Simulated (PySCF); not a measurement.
Here is a job for PySCF.
```python
from pyscf import gto, scf, cc

mol = gto.Mole()
mol.atom = '''
    C    -1.13733988   -0.15488493    0.31956678
    S     0.57631004    0.06030404   -0.26311906
    H    -1.76532359    0.54315093   -0.22980945
    H    -1.44558655   -1.16978631    0.07792438
    H    -1.21784394    0.02192839    1.38740599
    H     0.83830333    1.23610769    0.35754640
    H     1.19352933   -0.66695567    0.69943691
'''
mol.basis = 'sto-3g'
mol.charge = 1
mol.verbose = 5
mol.build()

mf = scf.RHF(mol)
mf.kernel()

mycc = cc.CCSD(mf)
mycc.diis_space = 10
mycc.kernel()
et = mycc.ccsd_t()
print('E(CCSD(T)) = %.10f' % (mycc.e_tot + et))
```

Task: Give the SCF-reference HOMO energy at the level PySCF with CCSD(T)/STO-3G.

Result: -18.89 eV

Task: Predict the SCF-reference HOMO-LUMO gap from CCSD(T)/STO-3G.

Result: 21.66 eV

Task: What is the computed total energy (CCSD(T)/STO-3G)?

Result: -433.3998 Eh

Task: Give the T1 diagnostic at the level CCSD(T)/STO-3G.

Result: 0.004

Task: Predict the number of basis functions from CCSD(T)/STO-3G.

Result: 19
